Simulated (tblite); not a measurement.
C₅H₅ClGeS.
Bonds: C1–C2 (triple), C2–Ge3, Ge3–Cl4, Ge3–C5, C5–C6 (triple), Ge3–S7, S7–C8. Hydrogens: H9 on C1; H10 on C6; H11, H12, H13 on C8.

Computed with GFN2-xTB (tblite), gas phase: L-BFGS steps from a force-field or distance-geometry start until the largest atomic force falls under 0.01 eV/Å.

Step 17: E = -622.7753 eV
```
atom  x, y, z in Å  |  force x, y, z in eV/Å
C1     -0.5904    2.8546   -0.1234   -0.021   0.070  -0.029
C2     -0.1948    1.8425    0.3899    0.007  -0.026   0.031
Ge3     0.3147    0.1845    1.2189    0.015  -0.018  -0.066
Cl4     0.8840    0.5383    3.2070   -0.005  -0.011   0.044
C5      1.8247   -0.4636    0.2165   -0.054   0.023   0.059
C6      2.7329   -0.9429   -0.4076    0.040  -0.019  -0.025
S7     -1.3662   -1.2777    1.0618    0.005   0.002   0.045
C8     -1.5283   -1.2793   -0.7562    0.038   0.031  -0.031
H9     -0.9088    3.7541   -0.5701   -0.001  -0.002  -0.006
H10     3.5434   -1.3373   -0.9513    0.025  -0.012  -0.022
H11    -0.6031   -1.6228   -1.2111   -0.013   0.007   0.002
H12    -2.3327   -1.9677   -0.9852   -0.040  -0.035   0.001
H13    -1.7797   -0.2822   -1.1070    0.004  -0.010  -0.003
```

Step 18: E = -622.7757 eV
```
atom  x, y, z in Å  |  force x, y, z in eV/Å
C1     -0.5887    2.8569   -0.1235   -0.020   0.040  -0.017
C2     -0.1944    1.8457    0.3932    0.010  -0.013   0.020
Ge3     0.3172    0.1864    1.2204    0.008  -0.017  -0.049
Cl4     0.8838    0.5371    3.2125   -0.014  -0.016   0.012
C5      1.8283   -0.4633    0.2199   -0.033   0.018   0.038
C6      2.7344   -0.9419   -0.4084    0.022  -0.015  -0.009
S7     -1.3655   -1.2758    1.0601    0.018   0.008   0.039
C8     -1.5292   -1.2802   -0.7585    0.019   0.017  -0.015
H9     -0.9112    3.7538   -0.5724    0.004  -0.001  -0.003
H10     3.5434   -1.3391   -0.9531    0.014  -0.003  -0.015
H11    -0.6055   -1.6255   -1.2146   -0.009   0.015   0.004
H12    -2.3344   -1.9697   -0.9837   -0.030  -0.024   0.002
H13    -1.7826   -0.2839   -1.1096    0.010  -0.009  -0.007
```

Q: Estimate the geometry and energy of step 19. (The exact step hangs on the optimiser's Hessian estimate; all steps are aligned on step 18, rigid shifts and turns removed.)

A: E = -622.7758 eV, largest force 0.029 eV/Å
```
atom  x, y, z in Å  |  force x, y, z in eV/Å
C1     -0.5882    2.8580   -0.1235   -0.012   0.009  -0.002
C2     -0.1941    1.8472    0.3948    0.006   0.006   0.006
Ge3     0.3184    0.1870    1.2202    0.001  -0.007  -0.020
Cl4     0.8834    0.5363    3.2150   -0.019  -0.019  -0.011
C5      1.8298   -0.4631    0.2216   -0.001   0.004   0.011
C6      2.7350   -0.9415   -0.4086    0.006  -0.008   0.004
S7     -1.3647   -1.2748    1.0600    0.018   0.007   0.019
C8     -1.5296   -1.2805   -0.7596   -0.002   0.000   0.004
H9     -0.9121    3.7537   -0.5735    0.004   0.005  -0.004
H10     3.5434   -1.3399   -0.9540    0.004   0.004  -0.007
H11    -0.6066   -1.6265   -1.2161   -0.004   0.014   0.004
H12    -2.3356   -1.9708   -0.9830   -0.013  -0.009   0.006
H13    -1.7837   -0.2846   -1.1109    0.011  -0.006  -0.009
```

The energy changes by -0.0002 eV. The first-order estimate −F·Δx gives -0.0002 eV and the mean of the old and new forces, exact on a quadratic surface, -0.0002 eV. The step makes an angle of 73° with the force vector and moves no atom by more than 0.003 Å.

The cost below is that of the whole relaxation. On an Intel Xeon at 2.50 GHz with one thread, on a shared host, this took 0.9 s.
